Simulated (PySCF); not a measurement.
**MPb for M along the sixth-period p block**

CCSD(T) with double-zeta basis sets in PySCF, for the lowest determinant that a PBE0 search found; no spin–orbit coupling. De refers to high-spin ground-configuration atoms.

| M | basis | reference, frozen orbitals | state (unpaired electrons) | Re (Å) | ωe (cm⁻¹) | De (eV) |
| --- | --- | --- | --- | --- | --- | --- |
| Tl | def2-SVP | UHF, 8 | quartet (σ ↑, π ↑↑) | 2.998 | 105 | 1.63 |
| Pb | def2-SVP | UHF, 8 | triplet (π ↑↑) | 2.936 | 133 | 1.74 |
| Bi | def2-SVP | ROHF, 8 | doublet (π ↑) | 2.848 | 144 | 1.51 |
| At | def2-SVP | UHF, 8 | doublet (π ↑) | 2.940 | 137 | 2.36 |

The shortest bond is that of BiPb (2.848 Å), the longest that of TlPb (2.998 Å).

The state changes along the series, so neighbouring rows are not always alike in their bonding.

Correlated steps freeze 8 core orbitals. UHF and ROHF references stand side by side, which adds small steps between rows. Correlated levels converge slowly with the basis: in double zeta they bind strong bonds too weakly, by up to about 1 eV, and carry superposition errors of some tenths. Spin–orbit coupling is left out, which matters for elements this heavy, above all for dissociation energies. States were picked by a PBE0 search and need not be the measured ground states.
